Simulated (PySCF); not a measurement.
The aim was a calculation of AuCl (SMILES [Cl][Au]), singlet, at a GFN2-xTB geometry (such geometries of metal compounds can be far from the true shape) (core potentials on Au) with HF/def2-SV(P) (PySCF).

The PySCF input:
```python
from pyscf import gto, scf

mol = gto.M(
    atom='''
Au   -0.00000000   -0.00000000   -0.39608010
Cl    0.00000000    0.00000000
''',
    basis='def2-sv(p)',
    ecp={'Au': 'def2-sv(p)'},
    charge=0,
    spin=0,
    verbose=4,
)

mf = scf.RHF(mol)
mf.kernel()
mf.analyze()
```

The log (banner, timings and long lists left out):

```
Traceback (most recent call last):
  File "input.py", line 3, in <module>
  File "site-packages/pyscf/gto/mole.py", line 119, in M
  File "site-packages/pyscf/gto/mole.py", line 2558, in build
  File "site-packages/pyscf/gto/mole.py", line 394, in format_atom
  File "site-packages/pyscf/gto/mole.py", line 394, in <listcomp>
  File "site-packages/pyscf/gto/mole.py", line 372, in str2atm
ValueError: Coordinates error in Cl    0.00000000    0.00000000
```

Task: What went wrong, and how is it mended?

Result: The z coordinate of atom 2 was lost. The program stops before any SCF cycle: `ValueError: Coordinates error in Cl    0.00000000    0.00000000`. Mend: give three coordinates.
```diff
     atom='''
-Au   -0.00000000   -0.00000000   -0.39608010
-Cl    0.00000000    0.00000000
+Au   -0.000000   -0.000000   -0.396080
+Cl    0.000000    0.000000    1.840608
 ''',
```
The mended run converges to -594.15680 Eh.
